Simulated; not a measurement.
Values are calculated unless marked as measured or tabulated.
U76+, configuration [Ne] 3s2 3p4.

Code: a radial shooting solver on a logarithmic mesh with Libxc functionals. Model: scalar-relativistic Kohn-Sham, exchange-only LDA, spin-polarised, spherical densities, point nucleus; open shells are filled with parallel spins first (spin-orbit coupling, left out, can overturn this in heavy ions).

Energy parts (hartree):
total: -20539.1548
kinetic: 25295.4207
electron-nucleus: -47326.0149
Hartree: 1697.0018
exchange: -205.5623

Orbitals (lengths in bohr, moments of r in powers of bohr; r(max) is where P^2 peaks; r(90%) holds 90 % of the orbital's charge):
orbital,occ.,eigenvalue (hartree),<r^2>,r(90%),r(max)
1s up,1,-4518.366,0.0002613,0.0253,0.008118
1s down,1,-4517.964,0.0002613,0.0253,0.008117
2s up,1,-1042.969,0.003837,0.0886,0.04808
2s down,1,-1042.636,0.003835,0.0886,0.04809
2p up,3,-908.8224,0.003407,0.0862,0.04102
2p down,3,-908.4096,0.003406,0.0861,0.04103
3s up,1,-415.5445,0.02204,0.203,0.1314
3s down,1,-414.5565,0.02205,0.203,0.1314
3p up,3,-376.9814,0.02276,0.208,0.1324
3p down,1,-375.9978,0.02278,0.208,0.1324

The highest occupied level is 3p down at -10231.4 eV. The density falls to 0.001 e/bohr^3 at r = 0.45 bohr. Spin moment in Bohr magnetons: 2. Summed over all electrons, <r^2> = 0.1638 bohr^2, which gives a Langevin (diamagnetic) susceptibility term of -0.13 x 10^-6 cm^3/mol.

Timing: the run behind this took 0.18 s (wall time) on one thread (processor not recorded).
